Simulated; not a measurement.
Th IX, 82 electrons, occupied as [Xe] 4f14 5d9 6s2 6p3 (not the ground configuration). Method: scalar-relativistic Kohn-Sham, PBEsol, spin-polarised, spherical densities, finite nucleus; open shells are filled with parallel spins first (spin-orbit coupling, left out, can overturn this in heavy ions); Fermi nuclear charge, rms radius 5.7848 fm; computed with a radial shooting solver on a logarithmic mesh with Libxc functionals.

Radial electron density D(r) = 4 pi r^2 rho(r):

```
   r/bohr * D(r) (the largest magnitude, 176, reaches the edge; | marks zero)
 0.001773 |            *
 0.002048 |              *
 0.002365 |                 *
 0.002731 |                   *
 0.003154 |                       *
 0.003642 |                          *
 0.004207 |                             *
 0.004858 |                                *
 0.005656 |                                   *
 0.006531 |                                     *
 0.007543 |                                       *
 0.008711 |                                       *
  0.01006 |                                       *
  0.01162 |                                      *
  0.01342 |                                     *
   0.0155 |                                   *
   0.0179 |                                   *
  0.02067 |                                   *
  0.02387 |                                      *
  0.02779 |                                           *
  0.03209 |                                                *
  0.03706 |                                                    *
   0.0428 |                                                      *
  0.04943 |                                                     *
  0.05709 |                                                 *
  0.06593 |                                             *
  0.07614 |                                          *
  0.08794 |                                            *
   0.1016 |                                                *
   0.1182 |                                                    *
   0.1365 |                                                  *
   0.1577 |                                           *
   0.1821 |                                   *
   0.2103 |                               *
   0.2429 |                                *
   0.2805 |                                    *
    0.324 |                                    *
   0.3741 |                              *
   0.4321 |                      *
    0.499 |               *
   0.5809 |            *
   0.6709 |          *
   0.7748 |         *
   0.8948 |       *
    1.033 |     *
    1.193 |   *
    1.378 |  *
    1.592 | *
    1.838 |*
    2.123 |*
    2.472 *
    2.854 *
    3.297 *
    3.807 *
    4.397 *
```

D(r) has 4 maxima, at r = 0.00899, 0.0435, 0.122, 0.304 bohr, and minima at 0.0179, 0.0774, 0.215 bohr, inside which lie 1.85, 10.89, 30.02 electrons.

Cost: the calculation behind this took 0.23 s of wall time on one thread (processor not recorded).
